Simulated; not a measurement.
Results of a calculation; reference values are marked as such.
Sb V, 47 electrons, occupied as [Kr] 4d(3/2: 3, 5/2: 6) 5s2 (not the ground configuration).

Level of theory: Dirac Kohn-Sham, PBE, spin-unpolarised, spherical densities, finite nucleus; Fermi nuclear charge, rms radius 4.6802 fm (a radial shooting solver on a logarithmic mesh with Libxc functionals).

Energy parts (hartree):
part                        energy
total                  -6478.84431
kinetic                 6836.70265
electron-nucleus      -15646.13173
Hartree                 2499.54005
exchange-correlation    -168.95528

Orbitals (lengths in bohr, moments of r in powers of bohr):
orbital  occ.  eigenvalue (hartree)      <r>
1s1/2       2             -1114.789  0.02842
2s1/2       2             -171.2075   0.1222
2p1/2       2             -160.2984   0.1033
2p3/2       4             -151.0442   0.1087
3s1/2       2             -35.08132   0.3302
3p1/2       2             -30.62203   0.3207
3p3/2       4             -28.91343   0.3320
3d3/2       4             -21.04110   0.3032
3d5/2       6             -20.68588   0.3068
4s1/2       2              -7.29055   0.7863
4p1/2       2              -5.77292   0.8251
4p3/2       4              -5.45092   0.8528
4d3/2       3              -3.02894   0.9849
4d5/2       6              -2.98006   0.9959
5s1/2       2              -1.91465    1.907

The highest occupied level is 5s1/2 at -52.100 eV. The electron density at the nucleus is 2.09e+05 e/bohr^3. Summed over all electrons, <r^2> = 26.97 bohr^2, which gives a Langevin (diamagnetic) susceptibility term of -21.4 x 10^-6 cm^3/mol. The density falls to 0.001 e/bohr^3 at r = 3.29 bohr.

Time and hardware: the calculation behind this needed 0.16 s (wall time) on one thread (processor not recorded).
